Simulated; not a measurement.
The gradient vanishes at this geometry of Cl2H2Si2.

```xyz
6

Si    -1.2012    -0.1666     0.0177
Cl     1.8741     1.5157    -1.1724
Cl     2.2489    -0.9440     1.1115
Si     0.9192     0.1275    -0.0135
H     -2.0639     0.6749    -0.8456
H     -1.7771    -1.2075     0.9023
```
Charge 0, spin multiplicity 1.

Problem. Minimum or saddle, according to PBE/def2-TZVP, restricted as run?

Solution. First-order saddle, 328i cm⁻¹. Harmonic wavenumbers (cm⁻¹): 328i, 117, 165, 237, 348, 391 (the lowest ones). The lowest imaginary mode moves mainly H6, H5. Stepping along it and relaxing lowers the energy by 7.13 kcal/mol: the bonds are kept (that point against this one: Si–Si 2.24 against 2.14 Å; sorted bond angles differing by up to 20°; Cl–Si–Si–H torsions 54/161° against 0/180°), and the point group is then Cs (minimum). A different isomer, the silylene ClSi–SiH2Cl (drawn with one Cl on each Si), relaxed from its own start, bends the Cl of its SiH2Cl group over the Si–Si bond into an unsymmetrical bridge (C1) and ends 0.85 kcal/mol lower than this H2Si=SiCl2 minimum, without zero-point energy.
